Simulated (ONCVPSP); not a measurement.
## How hard is this neodymium ONCV potential?

neodymium (Nd), optimised norm-conserving Vanderbilt (ONCV), made with ONCVPSP 4.0.1 (PBE, scalar-relativistic). Core [Kr] 4d10 5s2, reference 4f3.5 5p6 5d0.5 6s2. Waves: 6s: rc 4.00 bohr, ncon 5, nbas 8, qcut 1.7 1/bohr, 2 projectors, debl 3.1 Ha; 5p: rc 1.70 bohr, ncon 4, nbas 8, qcut 5.1 1/bohr, 2 projectors, debl 2.3 Ha; 5d: rc 2.50 bohr, ncon 4, nbas 8, qcut 4.3 1/bohr, 2 projectors, debl 1.5 Ha; 4f: rc 1.15 bohr, ncon 5, nbas 9, qcut 14.3 1/bohr, 2 projectors, debl 1.8 Ha. Local part: polynomial inside 0.90 bohr (lpopt 5, dvloc0 6 Ha). Core correction: none.

Problem. For each optimised wave give the share of its norm inside rc, the residual kinetic energy above qcut (Ha) and the cutoffs (Ha) for errors of 10, 1, 0.1 and 0.01 mHa per electron.

Solution.

```
         wave  norm inside rc  residual KE  10 mHa  1 mHa  0.1 mHa  0.01 mHa
           6s           0.463      1.2e-03     0.8    1.7      6.6       9.1
s projector 2           0.192      8.7e-01     8.7   12.0     13.5      14.7
           5p           0.543      1.9e-03     9.3   18.7     63.7      75.1
p projector 2           0.079      2.0e-03     9.0   14.5     37.0      67.2
           5d           0.416      1.7e-05     4.7    6.6      8.2       9.9
d projector 2           0.140      1.2e-04     6.0    8.0      9.4      13.8
           4f           0.675      1.9e-04    82.4   94.0    129.0     257.7
f projector 2           0.132      2.1e-04    81.0   94.4    111.0     243.4
```

The occupied waves need 94 Ha and 129 Ha for 1 and 0.1 mHa. Note: ghosts flagged at negative energy: s at -262.6 eV; GHOST(+) flagged for s at 17.8 eV, p at 59.9 eV. A true bound ghost makes a file unfit for plane-wave use. Tests left out (the all-electron energies of this program are off by 10 to 40 meV for near-neutral 4f atoms).

The ONCVPSP run behind this took 5 s on one thread (processor not recorded).
